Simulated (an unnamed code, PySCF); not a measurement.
Energy difference R1 → P1 + P2, each structure at its B3LYP-D3(BJ)/def2-SVP stationary point, reached from a drawn start (curvature not checked).
R1, F6Ir (SMILES [F][Ir]([F])([F])([F])([F])[F]) (charge 0, multiplicity 4):
```xyz
7

Ir     0.000     0.000     0.000
F     -0.108     1.737    -0.639
F      1.789     0.263     0.413
F      0.108    -1.737     0.639
F     -0.477     0.592     1.691
F     -1.789    -0.263    -0.412
F      0.477    -0.592    -1.691
```
P1, F5Ir (SMILES [F][Ir]([F])([F])([F])[F]) (charge 0, multiplicity 3, Z-matrix in Å and degrees):
```
Ir
F 1 1.8449
F 1 1.8509 2 98.22
F 1 1.8509 2 98.35 3 180.00
F 1 1.8954 2 91.50 3 -90.00
F 1 1.8955 2 91.63 5 -179.99
```
P2: F atom, charge 0, multiplicity 2.

| level | reaction energy (kJ/mol) | cost |
|---|---|---|
| HF/def2-SVP | 36.4 | - |
| HF/def2-TZVPP | 79.4 | - |
| HF/def2-QZVPP | 82.2 | - |
| SVWN5/def2-TZVPP | 506.9 | ×1 |
| PBE/def2-TZVPP | 407.3 | ×1 |
| BLYP/def2-TZVPP | 379.8 | ×1 |
| r2SCAN/def2-TZVPP | 399.8 | ×2 |
| B3LYP/def2-TZVPP | 333.0 | ×1 |
| PBE0/def2-TZVPP | 336.1 | ×1 |
| M06-2X/def2-TZVPP | 281.8 | - |
| wB97X-V/def2-TZVPP | 319.9 | ×2 |
| wB97M-V/def2-TZVPP | 314.1 | ×3 |
| MP2/def2-SVP | 373.1 | - |
| MP2/def2-TZVPP | 372.7 | - |
| MP2/def2-QZVPP | 376.3 | ×4 |
| SCS-MP2/def2-SVP | 324.8 | - |
| SCS-MP2/def2-TZVPP | 321.9 | - |
| SCS-MP2/def2-QZVPP | 325.1 | - |
| CCSD/def2-SVP | 241.5 | - |
| CCSD/def2-TZVPP | 266.4 | - |
| CCSD(T)/def2-SVP | 278.0 | ×6 |
| CCSD(T)/def2-TZVPP | 305.7 | ×100* |

P less R. No zero-point or thermal terms; open shells are unrestricted; no spin–orbit coupling. The spin states of the d-block species are the ones drawn and need not be the lowest.

Cores are frozen in the correlated methods.

Codes used: the unnamed code with Gaussian orbitals; PySCF for M06-2X. No computed number here is a measurement. Elements past Kr take the def2 small-core potentials, without spin–orbit coupling.

Costs are rough ratios of core time to PBE/def2-TZVPP (about 100 s over the structures, on one shared machine); a dash marks a level with no comparable run of its own. A star marks coupled-cluster runs past 200 virtual orbitals, where the program's memory plan changes under this machine's limit, so their costs aren't comparable with smaller runs.
